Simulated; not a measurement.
Ionisation ladder of astatine, from At46+ to At52+. Each ion is in the ground configuration listed by NIST, and IE = E(next ion) - E(this ion). Calculated with a radial shooting solver on a logarithmic mesh with Libxc functionals: Dirac Kohn-Sham, PBE, spin-unpolarised, spherical densities, finite nucleus; open shells fill j = l - 1/2 first; Fermi nuclear charge, rms radius 5.5391 fm.

species	configuration	E (hartree)	IE, Delta-SCF (eV)	-e(HOMO) (eV)	HOMO	<r> HOMO (bohr)	IE, NIST (eV)	kind	error (eV)
At46+	[Kr] 4d3	-21475.8290	2443.8	2409.9	4d3/2	0.339	2439	theory	+4.8
At47+	[Kr] 4d2	-21386.0203	2512.0	2477.8	4d3/2	0.337	2510	theory	+2.0
At48+	[Kr] 4d1	-21293.7061	2580.7	2546.3	4d3/2	0.335	2576	theory	+4.7
At49+	[Kr]	-21198.8674	2846.0	2812.8	4p3/2	0.346	2841	theory	+5.0
At50+	[Ar] 3d10 4s2 4p5	-21094.2790	2912.6	2879.3	4p3/2	0.345	2905	theory	+7.6
At51+	[Ar] 3d10 4s2 4p4	-20987.2430	2979.4	2946.0	4p3/2	0.343	2977	theory	+2.4
At52+	[Ar] 3d10 4s2 4p3	-20877.7517	3046.4	3012.9	4p3/2	0.342	3042	theory	+4.4

Reference values: NIST Atomic Spectra Database (exp. = measured, semi-emp. = semi-empirical, theory = theoretical value adopted there). The ionisation energy per charge of the ion left behind rises most, in proportion, at At49+ ([Kr]), from 52.667 to 56.920 eV. Spin polarisation and multiplet splitting are left out, so open shells lie too high by an amount that depends on their filling.

Beside tabulated values, note that spin-unpolarised runs miss the spin-polarisation part of the exchange energy of open shells.

Cost: 8 timed runs behind this took 0.07 to 3.4 s of wall time each (median 0.07 s), on one thread (processor not recorded).
